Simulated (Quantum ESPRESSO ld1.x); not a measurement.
Question: All-electron atom: U IV in [Rn] 5f2 7p1 (not the ground configuration). Calculated with ld1.x of Quantum ESPRESSO 7.5: non-relativistic Kohn-Sham, LDA (Slater exchange, Perdew-Wang correlation), spin-polarised, spherical densities, point nucleus; open shells are filled with parallel spins first; relativity is left out, which matters for an element this heavy. Some entries of the table are withheld. Estimate them.

orbital,occ.,eigenvalue (eV),<r^2> (bohr^2),r(max) (bohr)
1s up,1,-100424,0.0003612,0.011
1s down,1,-100424,0.0003612,0.011
2s up,1,-17441.3,0.005547,0.059
2s down,1,-17441.3,0.005546,0.059
2p up,3,-16878.8,0.004071,0.046
2p down,3,-16878.8,0.004071,0.046
3s up,1,-4416.70,0.03344,0.160
3s down,1,-4416.42,0.03344,0.160
3p up,3,-4140.78,0.03049,0.150
3p down,3,-4140.52,0.03049,0.150
3d up,5,-3623.68,0.02307,0.117
3d down,5,-3623.48,0.02307,0.117
4s up,1,-1134.99,0.1507,0.347
4s down,1,-1134.83,0.1506,0.347
4p up,3,-1007.79,0.1512,0.344
4p down,3,-1007.62,0.1512,0.344
4d up,5,-770.247,0.1502,0.334
4d down,5,-770.061,0.1501,0.334
4f up,7,-441.189,0.1419,0.282
4f down,7,-440.934,0.1419,0.282
5s up,1,-272.209,0.6370,0.719
5s down,1,-271.152,0.6359,0.719
5p up,3,-222.994,0.6954,0.737
5p down,3,-221.878,0.6941,0.737
5d up,5,-136.977,0.8684,0.798
5d down,5,-135.750,0.8669,0.798
6s up,1,-64.3476,2.957,1.51
6s down,1,-63.3873,2.979,1.51
6p up,3,-49.6874,3.611,(1)
6p down,3,-48.8565,3.637,(2)
5f up,2,-40.1825,1.763,0.982
5f down,0,-38.9309,1.783,0.982
7p up,1,-18.3461,17.01,3.74
7p down,0,-17.4328,17.36,3.74

Answer: 
(1) 6p up r(max) (bohr): 1.64
(2) 6p down r(max) (bohr): 1.65

The run behind this took 0.74 s (wall time) on one thread (processor not recorded).
